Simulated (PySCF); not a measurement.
PySCF was given this input:
```python
from pyscf import gto, scf, dft

mol = gto.M(
    atom='''
F     0.97227429   -1.31989934   -0.49748921
Se   -0.00000000    0.00000000    0.00000000
F     1.22973411    1.08914258   -0.48628133
F    -1.22973411   -1.08914258    0.48628133
F    -0.69092966    0.08112488   -1.56556125
F     0.69092966   -0.08112488    1.56556125
F    -0.97227429    1.31989934    0.49748921
''',
    basis='sto-3g',
    verbose=4,
    symmetry=True,
)

mf = dft.RKS(mol)
mf.xc = 'tpss'
mf.kernel()
mf.analyze()
```

Problem. Predict the nuclear repulsion energy from TPSS/STO-3G in PySCF.

Solution. 816.9493 Eh

Problem. Give the HOMO-LUMO gap at the level TPSS/STO-3G.

Solution. 6.40 eV

Problem. Estimate the number of basis functions that TPSS/STO-3G returns for this input.

Solution. 48

Problem. What is the computed total energy (TPSS/STO-3G)?

Solution. -2964.8944 Eh

Problem. Predict the dipole moment from TPSS/STO-3G.

Solution. 0.00 D
